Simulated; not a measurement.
All-electron atom: Md3+ in [Rn] 5f12. All-electron calculation, scalar-relativistic Kohn-Sham, PBE, spin-polarised, spherical densities, finite nucleus; open shells are filled with parallel spins first (spin-orbit coupling, left out, can overturn this in heavy ions); Fermi nuclear charge, rms radius 5.89 fm (estimated from 0.836 A^(1/3) + 0.57 fm). Program: a radial shooting solver on a logarithmic mesh with Libxc functionals.

Radial electron density D(r) = 4 pi r^2 rho(r):

```
   r/bohr * D(r) (the largest magnitude, 203, reaches the edge; | marks zero)
0.0007712 |      *
 0.001029 |         *
 0.001383 |             *
 0.001845 |                  *
  0.00248 |                        *
 0.003308 |                              *
 0.004447 |                                    *
 0.005931 |                                       *
 0.007975 |                                        *
  0.01064 |                                     *
  0.01419 |                                  *
  0.01907 |                                     *
  0.02544 |                                              *
   0.0342 |                                                      *
  0.04562 |                                                   *
  0.06133 |                                           *
   0.0818 |                                               *
     0.11 |                                                     *
   0.1467 |                                        *
   0.1972 |                                   *
    0.263 |                                       *
   0.3536 |                         *
   0.4717 |              *
   0.6341 |             *
   0.8458 |         *
    1.137 |     *
    1.517 |  *
    2.039 |*
     2.72 *
    3.656 *
    4.877 *
```

D(r) has 5 maxima, at r = 0.00702, 0.0368, 0.105, 0.251, 0.562 bohr, and minima at 0.0148, 0.0649, 0.181, 0.515 bohr, inside which lie 1.81, 10.67, 30.17, 63.63 electrons.

The run behind this took 0.43 s of wall time on one thread (processor not recorded).
